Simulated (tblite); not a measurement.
Species: C₇H₁₃P.
Z-matrix (Å and degrees, GFN2-xTB geometry), rows numbered from 1:
```
C 
C   1  1.3214
C   2  1.4870  1  124.12
P   3  1.8847  2  110.94  1    98.38
C   4  1.8498  3   98.13  2    65.02
C   4  1.8381  3   96.91  2   167.68
C   6  1.3256  4  124.14  3  -119.57
C   6  1.5004  4  113.65  3    65.87
H   1  1.0775  2  121.59  3     0.79
H   1  1.0765  2  122.06  3  -179.30
H   2  1.0822  1  119.93  3   179.14
H   3  1.0918  2  110.03  1   -19.56
H   3  1.0938  2  111.12  1  -141.14
H   5  1.0893  4  111.81  3    48.29
H   5  1.0889  4  107.91  3   -72.52
H   5  1.0882  4  109.18  3   170.34
H   7  1.0797  6  121.14  4  -175.70
H   7  1.0756  6  123.14  4     4.31
H   8  1.0898  6  110.01  4    42.19
H   8  1.0901  6  110.54  4   -76.79
H   8  1.0881  6  111.04  4   163.03
```

Method: GFN2-xTB as coded in tblite; computed harmonic values from a numerical Hessian at the method's own geometry, unscaled. This tight-binding method is rough: wavenumbers can miss measured ones by several per cent, in bad cases by 10 to 20. One conformer, not necessarily the lowest.

Harmonic wavenumbers (cm⁻¹): 39.1, 42.5, 72.1, 116.2, 150.7, 215.2, 231.3, 256.8, 274.6, 321.7, 378.1, 423.2, 455.6, 576.1, 629.5, 674.1, 713.4, 760.2, 800.4, 868.1, 884.1, 888.0, 900.4, 947.0, 956.8, 1003.4, 1020.0, 1033.8, 1053.1, 1170.6, 1188.4, 1195.6, 1294.1, 1308.5, 1393.8, 1406.5, 1413.3, 1437.6, 1446.7, 1466.1, 1476.5, 1484.1, 1679.9, 1704.8, 2928.7, 2967.6, 2986.3, 2994.4, 3007.4, 3009.0, 3017.0, 3026.0, 3054.7, 3074.0, 3101.6, 3128.1, 3129.6.

A = 2904, B = 1041, C = 848.9 MHz; mass 128.075 u (most abundant isotopes); point group C1, symmetry number 1.

**Question.** Zero-point energy?

**Answer.** Half the sum of the wavenumbers: 38588 cm⁻¹ = 461.62 kJ/mol.

**Question.** What is S at 273.15 K and 1 bar for an ideal gas of classical rigid rotors and harmonic oscillators?

**Answer.** Translation 167.56, rotation 121.15, vibration 134.24: S = 423.0 J/(mol K).

**Question.** And Cp and H(273.15 K) − H(0)?

**Answer.** Cp = 163.94 J/(mol K), of which vibrations give 130.68 (their classical limit is 57 R = 473.9); H(273.15 K) − H(0) = 27.72 kJ/mol without the zero-point energy, 18.63 from vibrations.

**Question.** How do the functions run with temperature in this model?

**Answer.** 
```
T (K)  S (J/(mol K))  Cp (J/(mol K))  H − H(0) (kJ/mol)  G − H(0) (kJ/mol)  ln q(vib)
  100          303.4            86.8               6.02             -24.31       2.54
  200          377.3           130.9              16.94             -58.52       5.72
  300          438.9           176.2              32.28             -99.39       8.75
  500          548.9           257.6              76.07            -198.41      14.58
  800          689.0           337.7             166.37            -384.79      22.83
 1000          768.4           373.7             237.69            -530.69      27.91
```

q(vib) and H(0) count from the zero-point level.

**Question.** Blend soft modes into free rotors: weight 1/[1 + (100 cm⁻¹/ν̃)⁴] for the oscillator and the rest for a rotor with moment μB/(μ + B), μ = h/(8π²ν), B = 10⁻⁴⁴ kg m². What vibrational entropy results?

**Answer.** 119.71 J/(mol K) in place of 134.24, which changes −T·S at 273.15 K by +3.97 kJ/mol.

**Question.** Which modes carry the vibrational entropy at 273.15 K?

**Answer.** 39.1 cm⁻¹: 21.47; 42.5 cm⁻¹: 20.78; 72.1 cm⁻¹: 16.41; 116.2 cm⁻¹: 12.52; 150.7 cm⁻¹: 10.45; 215.2 cm⁻¹: 7.70 J/(mol K); the other 51 give 44.91 together.

Hindered rotation and anharmonicity are outside this model. Other conformers, if any are populated, would add a mixing term that is left out. The structure is chiral; the term R ln 2 for an equal mix with its mirror image is left out.

Time: 0.67 s of wall time. Hardware: one thread of an Arm Neoverse V2, shared host with 96 logical CPUs at a one-minute load of 33. The figure is for the frequency step alone.
